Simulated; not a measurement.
Values are calculated unless marked as measured or tabulated.
All-electron atom: the mendelevium ion Md25+ in [Xe] 4f14 5d8. Level of theory: Dirac Kohn-Sham, PBE, spin-unpolarised, spherical densities, finite nucleus; open shells fill j = l - 1/2 first; Fermi nuclear charge, rms radius 5.89 fm (estimated from 0.836 A^(1/3) + 0.57 fm) (a radial shooting solver on a logarithmic mesh with Libxc functionals).

Normalised radial functions P(r) = r R(r) (large component), r in bohr:

r,4f5/2,5p1/2,5p3/2
0.001875,0.0000,0.0847,0.0149
0.002442,0.0000,0.1072,0.0236
0.003179,0.0000,0.1364,0.0371
0.00414,0.0000,0.1741,0.0576
0.00539,0.0001,0.2219,0.0880
0.007019,0.0002,0.2807,0.1317
0.00914,0.0006,0.3492,0.1918
0.0119,0.0015,0.4212,0.2688
0.0155,0.0036,0.4827,0.3578
0.02034,0.0090,0.5074,0.4445
0.02649,0.0212,0.4547,0.4896
0.03449,0.0485,0.2854,0.4453
0.04491,0.1064,-0.0151,0.2605
0.05848,0.2203,-0.3889,-0.0733
0.07614,0.4245,-0.6677,-0.4594
0.09915,0.7479,-0.6125,-0.6686
0.1291,1.1796,-0.0962,-0.4459
0.1681,1.6281,0.6418,0.2150
0.2207,1.9214,0.9813,0.8657
0.2873,1.8636,0.4056,0.7795
0.3741,1.4478,-0.7616,-0.1652
0.4872,0.8636,-1.5788,-1.2394
0.6344,0.3729,-1.4610,-1.5474
0.826,0.1066,-0.7769,-1.0300
1.076,0.0179,-0.2333,-0.3863
1.401,0.0015,-0.0356,-0.0754
1.824,0.0001,-0.0023,-0.0065

4f5/2: eigenvalue -1230.2 eV, 0 radial nodes, <r> = 0.293 bohr, 90 % of the charge inside 0.449 bohr. 5p1/2: eigenvalue -969.79 eV, 3 radial nodes at r = 0.0444, 0.134, 0.317 bohr, <r> = 0.552 bohr, 90 % of the charge inside 0.778 bohr. 5p3/2: eigenvalue -854.16 eV, 3 radial nodes at r = 0.0556, 0.156, 0.360 bohr, <r> = 0.618 bohr, 90 % of the charge inside 0.867 bohr.

Cost: the run behind this took 0.14 s on one thread (processor not recorded).
